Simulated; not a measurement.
Consider the substitution at a C–C bond: `C=C/C=C/C` + `[AlH2][SH]` → `C/C=C\[S][AlH2]` + ethylene.

Gas-phase electronic energies from the program, PBE0-D4/def2-TZVP geometries. CCSD(T)/CBS is the MP2 limit (def2-TZVPP, def2-QZVPP) plus CCSD(T) − MP2 in def2-TZVPP, frozen cores. This one scheme is used for every species. Double bonds are as drawn, so ΔE can hold a change between cis and trans. Functionals use def2-TZVPP. B3LYP here is the variant with VWN-RPA as its local correlation; programs differ in this. One conformer a species, not always the lowest.

`C=C/C=C/C`:

Cartesian coordinates in Å:
```
C 0.334 1.353 2.263
C 0.341 0.272 1.484
C -0.030 0.268 0.085
C -0.021 -0.820 -0.687
C -0.396 -0.853 -2.124
H 0.621 1.303 3.306
H 0.040 2.324 1.877
H 0.641 -0.686 1.905
H -0.333 1.222 -0.344
H 0.285 -1.766 -0.240
H -1.230 -1.541 -2.299
H 0.435 -1.211 -2.742
H -0.688 0.135 -2.485
```

`[AlH2][SH]`:

```xyz
5

Al    0.042    0.356   -0.544
S    -0.926   -0.919    0.938
H    -0.843    0.811   -1.769
H     1.555    0.761   -0.330
H     0.173   -1.010    1.706
```

`C/C=C\[S][AlH2]`:

Cartesian coordinates in Å:
```
C -0.135 -0.606 -1.451
C -0.879 -0.253 -0.213
C -0.781 0.892 0.501
S 0.468 2.135 0.300
Al 1.227 0.319 1.348
H -0.840 -0.610 -2.290
H 0.293 -1.608 -1.390
H 0.656 0.111 -1.666
H -1.657 -0.946 0.101
H -1.484 1.044 1.317
H 2.159 -0.670 0.541
H 0.974 0.193 2.904
```

`C=C`:

Cartesian coordinates in Å:
```
C 0.182 -0.108 -0.627
C -0.182 0.108 0.627
H 1.181 0.128 -0.978
H -0.503 -0.530 -1.354
H -1.181 -0.128 0.978
H 0.503 0.530 1.354
```

CCSD(T)/CBS gives +0.44 eV.

Another level gave +0.45 eV. Which?
A. B3LYP-D4/def2-TZVPP
B. B3LYP/def2-TZVPP
C. HF/def2-TZVPP
D. r2SCAN-D4/def2-TZVPP

D. r2SCAN-D4 0.45, B3LYP-D4 0.54, B3LYP 0.65, HF/def2-TZVPP 0.74 eV.

Largest T1 diagnostic among the species: 0.012.

In def2-TZVPP, CCSD(T) changes the Hartree–Fock value by −0.27 eV (the triples alone add −0.05 eV) and MP2 changes it by −0.33 eV. The D4 term adds −0.11 eV with B3LYP and −0.06 eV with PBE0; it sums over pairs of atoms, weighted by their polarisabilities, and B3LYP, whose exchange is more repulsive, gets the larger term.

CCSD(T)/CBS has its own doubt, a few kJ/mol and more with outer-core shells, so smaller differences from it don't rank the levels.

Wall times of runs on species here (5 to 13 atoms): PBE0-D4/def2-TZVPP single point (4 runs), 0.5 to 4 s each on 2 to 4 threads; B3LYP-D4/def2-TZVPP single point (4 runs), 0.85 to 6.5 s each on 2 to 4 threads; PBE0-D4/def2-TZVP relaxation (4 runs), 2.9 to 39 s each on 2 to 4 threads; MP2/def2-QZVPP single point (2 runs), 26 to 30 s each on 4 threads; CCSD(T)/def2-QZVPP single point (2 runs), 7 to 59 s each on 2 threads, plus one NVIDIA H100 GPU for one of the runs; CCSD(T)/def2-TZVPP single point (4 runs), 2.7 s to 2.9 min each on 2 to 4 threads. They ran on AMD EPYC 7R13 or Arm Neoverse V1 (where recorded). Some hosts and some GPUs were shared, and the program was a development build.
